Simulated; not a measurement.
Reaction (formal exchange of groups at the Si–H bond): `O[SiH](Br)O[SiH3]` + `CCN` → `C[Si](O)(Br)O[SiH3]` + CH₃NH₂

Gas-phase electronic energies from the program, PBE0-D4/def2-TZVP geometries. CCSD(T)/CBS adds triple-zeta CCSD(T) − MP2 to the extrapolated MP2 energy (def2 sets, frozen cores). For Br outer-core shells are correlated without core-valence functions, which leaves a few kJ/mol of doubt a bond. Scalar relativity is left out up to krypton. One conformer a species, not always the lowest.

`O[SiH](Br)O[SiH3]`:

Z-matrix (Å, degrees):
```
Si
Br 1 2.228
O 1 1.616 2 107.5
O 1 1.623 2 109.8 3 122.8
H 1 1.468 2 109.6 3 -120.2
Si 3 1.645 1 145.6 2 1.0
H 4 0.959 1 119.3 2 -48.7
H 6 1.484 3 109.9 1 64.7
H 6 1.483 3 110.2 1 -56.2
H 6 1.482 3 107.3 1 -176.0
```

`CCN`:

Cartesian coordinates in Å:
```
C 0.261 0.580 -0.864
C -0.614 -0.038 0.216
N 0.075 -0.878 1.183
H -0.327 1.196 -1.551
H 0.760 -0.195 -1.453
H 1.035 1.215 -0.424
H -1.401 -0.640 -0.248
H -1.129 0.753 0.770
H 0.796 -0.349 1.659
H 0.543 -1.644 0.712
```

`C[Si](O)(Br)O[SiH3]`:

Z-matrix (Å, degrees):
```
C
Si 1 1.838
H 1 1.091 2 110.6
H 1 1.093 2 109.7 3 -119.8
H 1 1.091 2 110.6 3 120.5
O 2 1.628 1 108.1 3 58.6
Br 2 2.240 1 110.7 3 -60.5
O 2 1.622 1 111.5 3 -178.7
H 6 0.958 2 118.6 1 -170.7
Si 8 1.643 2 144.2 1 119.4
H 10 1.483 8 107.3 2 -177.8
H 10 1.485 8 110.2 2 62.8
H 10 1.484 8 110.3 2 -58.3
```

CH₃NH₂:

```xyz
7

C    -0.275    0.460    0.189
N     0.200   -0.877   -0.124
H     0.305    1.282   -0.257
H    -0.272    0.601    1.272
H    -1.310    0.564   -0.143
H     1.156   -0.998    0.186
H     0.196   -1.032   -1.124
```

```json
{"species": "`O[SiH](Br)O[SiH3]`", "HF/def2-SVP energy (Eh)": "-3302.49146"}
{"species": "`CCN`", "HF/def2-SVP energy (Eh)": "-134.15553"}
{"species": "`C[Si](O)(Br)O[SiH3]`", "HF/def2-SVP energy (Eh)": "-3341.51651"}
{"species": "CH₃NH₂", "HF/def2-SVP energy (Eh)": "-95.14543"}
```

(1) Work out ΔE.

Largest T1 diagnostic among the species: 0.010.

## Answers

(1) ΔE = (-3341.51651) + (-95.14543) − (-3302.49146) − (-134.15553) = -0.01495 Eh = -39.3 kJ/mol. CCSD(T)/CBS gives -49.9 kJ/mol.

The D4 term adds −5.3 kJ/mol with B3LYP and −3.2 kJ/mol with PBE0; it sums over pairs of atoms, weighted by their polarisabilities, and B3LYP, whose exchange is more repulsive, gets the larger term. At CCSD(T), def2-SVP lies +13.1 kJ/mol from the extrapolated value and def2-TZVPP +1.3 kJ/mol.

B3LYP here is the variant with VWN-RPA as its local correlation; programs differ in this.

Wall-clock times of runs on species here (7 to 13 atoms): PBE0-D4/def2-TZVPP single point (4 runs), 1.1 to 14 s each on 2 to 4 threads, plus one NVIDIA H100 GPU for one of the runs; CCSD(T)/def2-SVP single point (4 runs), 0.6 to 40 s each on 2 to 4 threads, plus one NVIDIA H100 GPU for one of the runs; CCSD(T)/def2-TZVPP single point (4 runs), 7 s to 3.7 min each on 2 to 4 threads, plus one NVIDIA H100 GPU for one of the runs; PBE0-D4/def2-TZVP relaxation (4 runs), 4.4 s to 4.5 min each on 2 to 4 threads, plus one NVIDIA H100 GPU for one of the runs; PBE0-D4/def2-TZVP vibrational analysis (3 runs), 25 s to 3 min each on 2 to 4 threads. The processor was AMD EPYC 7B13 (where recorded). Some hosts and some GPUs were shared, and the program was a development build.
